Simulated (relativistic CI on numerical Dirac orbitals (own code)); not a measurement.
## Inner-shell lines of Ac LXXVIII

Calculated at this level of theory: Dirac-Coulomb-Breit CI, separate exchange-only KLI orbitals for each configuration, a model potential for QED, unscaled Slater integrals (own radial code, finite nucleus).

Configuration list (outside the closed core 1s2 2s2): 2p⁶3s², 2p⁵3s²3d, 2p⁵3s²4s, 2p⁵3s²4d, 2p⁵3s3p3d, 2p⁶3s3p, 2p⁵3s3p4s. Levels of other configurations are missing.

The table holds the strongest lines. The upper levels have an inner-shell vacancy. Auger decay, open to those above the ionisation limit, is not computed, and radiative decays to configurations outside the model are missing too. Absolute energies can be off by a few tenths of a per cent, so close lines can change order. LS names give the leading component, which can be well under half, for lower levels too. Brackets number the levels in order of energy.

```csv
λ (Å),Upper,Lower,A (s⁻¹),gA (s⁻¹)
0.916614,2p⁵3s3p3d ¹D2 [78],2p⁶3s3p ³P°2 [4],3.98e+14,1.99e+15
0.91603,2p⁵3s3p3d ³D3 [81],2p⁶3s3p ³P°2 [4],7.30e+14,5.11e+15
0.915473,2p⁵3s3p3d ³P1 [82],2p⁶3s3p ³P°2 [4],8.45e+14,2.54e+15
0.915284,2p⁵3s3p3d ³D3 [83],2p⁶3s3p ³P°2 [4],4.03e+15,2.82e+16
0.915257,2p⁵3s3p3d ³D2 [41],2p⁶3s3p ³P°1 [3],5.95e+15,2.97e+16
0.91525,2p⁵3s3p3d ³P1 [40],2p⁶3s3p ³P°0 [2],5.58e+15,1.67e+16
0.915092,2p⁵3s3p3d ³P0 [42],2p⁶3s3p ³P°1 [3],5.88e+15,5.88e+15
0.915019,2p⁵3s3p3d ³D1 [43],2p⁶3s3p ³P°1 [3],5.62e+15,1.69e+16
0.914864,2p⁵3s3p3d ¹D2 [93],2p⁶3s3p ¹P°1 [5],4.18e+15,2.09e+16
0.914585,2p⁵3s²3d ¹P°1 [27],2p⁶3s² ¹S0 [1],5.94e+15,1.78e+16
0.914327,2p⁵3s3p3d ¹P1 [94],2p⁶3s3p ¹P°1 [5],5.87e+15,1.76e+16
0.914213,2p⁵3s3p3d ³D3 [86],2p⁶3s3p ³P°2 [4],3.23e+14,2.26e+15
0.914171,2p⁵3s3p3d ¹S0 [96],2p⁶3s3p ¹P°1 [5],6.05e+15,6.05e+15
0.91411,2p⁵3s3p3d ³P2 [88],2p⁶3s3p ³P°2 [4],4.91e+15,2.45e+16
0.913987,2p⁵3s3p3d ³P1 [89],2p⁶3s3p ³P°2 [4],3.30e+15,9.91e+15
0.913352,2p⁵3s3p3d ³D3 [90],2p⁶3s3p ³P°2 [4],5.17e+14,3.62e+15
0.913094,2p⁵3s3p3d ¹P1 [92],2p⁶3s3p ³P°2 [4],1.67e+15,5.02e+15
0.913037,2p⁵3s3p3d ¹D2 [97],2p⁶3s3p ¹P°1 [5],1.15e+15,5.75e+15
0.910867,2p⁵3s3p3d ³D3 [95],2p⁶3s3p ³P°2 [4],2.82e+14,1.97e+15
0.747174,2p⁵3s3p3d ³D1 [102],2p⁶3s3p ³P°1 [3],5.95e+14,1.78e+15
0.746341,2p⁵3s3p3d ³D2 [105],2p⁶3s3p ³P°1 [3],2.81e+15,1.41e+16
0.746196,2p⁵3s3p3d ³D1 [102],2p⁶3s3p ³P°0 [2],2.74e+15,8.23e+15
0.745486,2p⁵3s3p3d ³P2 [140],2p⁶3s3p ³P°2 [4],3.73e+15,1.87e+16
0.745356,2p⁵3s3p3d ³P0 [106],2p⁶3s3p ³P°1 [3],3.94e+15,3.94e+15
0.745342,2p⁵3s3p3d ³P1 [107],2p⁶3s3p ³P°1 [3],2.76e+15,8.29e+15
0.745286,2p⁵3s3p3d ⁵P1 [142],2p⁶3s3p ³P°2 [4],3.81e+15,1.14e+16
0.745257,2p⁵3s3p3d ³D1 [147],2p⁶3s3p ¹P°1 [5],3.60e+15,1.08e+16
0.745121,2p⁵3s²3d ³D°1 [99],2p⁶3s² ¹S0 [1],3.80e+15,1.14e+16
0.745109,2p⁵3s3p3d ³F2 [148],2p⁶3s3p ¹P°1 [5],3.81e+15,1.91e+16
0.74499,2p⁵3s3p3d ³D3 [143],2p⁶3s3p ³P°2 [4],3.77e+15,2.64e+16
0.744817,2p⁵3s3p3d ³P0 [149],2p⁶3s3p ¹P°1 [5],3.96e+15,3.96e+15
0.744368,2p⁵3s3p3d ³P1 [107],2p⁶3s3p ³P°0 [2],9.33e+14,2.80e+15
0.744055,2p⁵3s3p3d ³D2 [109],2p⁶3s3p ³P°1 [3],1.04e+15,5.20e+15
0.699421,2p⁵3s²4d ¹P°1 [141],2p⁶3s² ¹S0 [1],2.17e+15,6.50e+15
0.591977,2p⁵3s²4d ³D°1 [189],2p⁶3s² ¹S0 [1],1.45e+15,4.35e+15
```

The calculation behind this needed 0.48 s of wall time on one thread (processor not recorded).
